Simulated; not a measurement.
Gas-phase electronic energies from the program, PBE0-D4/def2-TZVP geometries. CCSD(T)/CBS is the MP2 limit (def2-TZVPP, def2-QZVPP) plus CCSD(T) − MP2 in def2-TZVPP, frozen cores. DFT in def2-TZVPP. For Se outer-core shells are correlated without core-valence functions, which leaves a few kJ/mol of doubt a bond. Scalar relativity is left out up to krypton. Each species was taken in one conformer, which may not be the lowest.

Consider the substitution at a C–C bond: `CC[Se][SiH2]C` + `ClB[SeH]` → `C[Se]BCl` + `C[SiH2][Se]C`.

`CC[Se][SiH2]C`:

```xyz
15

C     0.230    2.449   -0.402
C     0.698    1.319   -1.289
Se   -0.534   -0.217   -1.340
Si   -0.057   -1.063    0.715
C    -0.875   -2.735    0.853
H    -0.753    2.810   -0.710
H     0.933    3.286   -0.452
H     0.157    2.136    0.642
H     0.770    1.633   -2.332
H     1.676    0.941   -0.990
H    -0.539   -0.163    1.800
H     1.424   -1.160    0.850
H    -1.957   -2.647    0.735
H    -0.674   -3.173    1.834
H    -0.498   -3.415    0.087
```

`ClB[SeH]`:

Cartesian coordinates in Å:
```
Cl 1.188 -0.730 1.672
B 0.202 -0.412 0.271
Se -0.183 1.406 -0.198
H -0.215 -1.320 -0.371
H -0.991 1.056 -1.374
```

`C[Se]BCl`:

Z-matrix (Å, degrees):
```
C
Se 1 1.951
H 1 1.088 2 108.7
H 1 1.088 2 109.0 3 120.2
H 1 1.088 2 108.7 3 -119.7
B 2 1.903 1 99.9 3 -120.1
Cl 6 1.746 2 119.7 1 -180.0
H 6 1.191 2 120.9 1 -0.0
```

`C[SiH2][Se]C`:

```xyz
12

C    -0.457   -1.243   -1.211
Si    0.670   -1.054    0.267
Se   -0.202    0.285    1.883
C    -0.202    1.944    0.841
H    -0.647   -0.276   -1.684
H     0.001   -1.898   -1.957
H    -1.415   -1.672   -0.911
H     1.978   -0.494   -0.176
H     0.896   -2.361    0.938
H    -0.903    1.876    0.012
H     0.802    2.160    0.479
H    -0.521    2.734    1.519
```

Is it downhill or uphill in electronic energy at CCSD(T)/CBS, and by how much? (Estimate.)

Computed: Uphill: ΔE = +0.03 eV.

What do these levels give: r2SCAN-D4, ωB97M-V, SCS-MP2/def2-TZVPP, CCSD(T)/def2-TZVPP, MP2/def2-QZVPP, SCS-MP2/def2-QZVPP? (Best estimate.)

The program gave: r2SCAN-D4 0.02, ωB97M-V 0.03, SCS-MP2/def2-TZVPP 0.01, CCSD(T)/def2-TZVPP 0.02, MP2/def2-QZVPP 0.02, SCS-MP2/def2-QZVPP 0.01 eV.

Largest T1 diagnostic among the species: 0.012.

Wall times of runs on species here (5 to 15 atoms): PBE0-D4/def2-TZVPP single point (4 runs), 2.2 to 8.5 s each on 2 to 4 threads, plus one NVIDIA H100 GPU for one of the runs; B97M-V/def2-TZVPP single point (3 runs), 6 to 11 s each on 2 to 4 threads; PBE0-D4/def2-TZVP relaxation (4 runs), 18 to 76 s each on 2 to 4 threads, plus one NVIDIA H100 GPU for one of the runs; PBE0-D4/def2-TZVP vibrational analysis (3 runs), 90 s to 2.3 min each on 2 to 4 threads. They ran on AMD EPYC 7R13 or Arm Neoverse V1 (where recorded). Some hosts and some GPUs were shared, so the times are rough. The program was a development build.
